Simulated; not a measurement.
The cluster BiC8⁺, relaxed as a singlet with RKS PBE-D4/def2-SVP, starting from the GFN1-xTB geometry. Force threshold 0.02 eV/Å.

In the def2 sets Bi takes a core potential; there is no spin–orbit coupling. The restricted singlet is unstable towards broken spin symmetry at other levels; at PBE-D4/def2-SVP this wasn't settled. Another isomer (singlet) lies 1.33 eV lower at PBE0-D4/def2-TZVP; other spin states weren't run for this one.

Start:

```xyz
9

Bi    1.065   -2.921   -0.735
C    -1.788    0.505    0.042
C     0.800   -0.828   -0.168
C    -1.033    1.575    0.303
C     0.220    1.735    0.419
C     1.148    0.459    0.175
C    -0.445   -1.448   -0.354
C    -1.623   -0.723   -0.177
C     1.655    1.646    0.495
```

```json
{"step": "1", "energy (eV)": "-14102.8673", "largest force component (eV/Å)": "1.634", "SCF passes": "42"}
{"step": "2", "energy (eV)": "-14102.9686", "largest force component (eV/Å)": "0.611", "SCF passes": "32"}
{"step": "3", "energy (eV)": "-14102.9813", "largest force component (eV/Å)": "0.459", "SCF passes": "28"}
{"step": "4 (rejected)", "energy (eV)": "-14102.8974", "largest force component (eV/Å)": "1.132", "SCF passes": "32"}
{"step": "5", "energy (eV)": "-14102.9997", "largest force component (eV/Å)": "0.187", "SCF passes": "31"}
{"step": "6", "energy (eV)": "-14103.0001", "largest force component (eV/Å)": "0.140", "SCF passes": "27"}
{"step": "7", "energy (eV)": "-14103.0010", "largest force component (eV/Å)": "0.090", "SCF passes": "28"}
{"step": "8", "energy (eV)": "-14103.0011", "largest force component (eV/Å)": "0.094", "SCF passes": "29"}
{"step": "9", "energy (eV)": "-14103.0013", "largest force component (eV/Å)": "0.012", "SCF passes": "29"}
```

Force components are those of the run's own axes.

End:

```xyz
9

Bi    1.1111   -2.9781   -0.7179
C    -1.7943    0.5190    0.0582
C     0.8099   -0.8474   -0.1727
C    -1.0625    1.6017    0.3449
C     0.2297    1.6909    0.4192
C     1.1688    0.4699    0.1682
C    -0.4663   -1.4201   -0.3628
C    -1.6603   -0.7154   -0.2176
C     1.6639    1.6796    0.4807
```

By distances, no bond broke or formed. The bond that changes most is Bi1–C7, from 2.14 to 2.25 Å (atoms count from 1).

No frequencies were taken in this run, so the end may be a saddle point.

It took 12 s on 4 threads of Arm Neoverse V2 on a shared host.
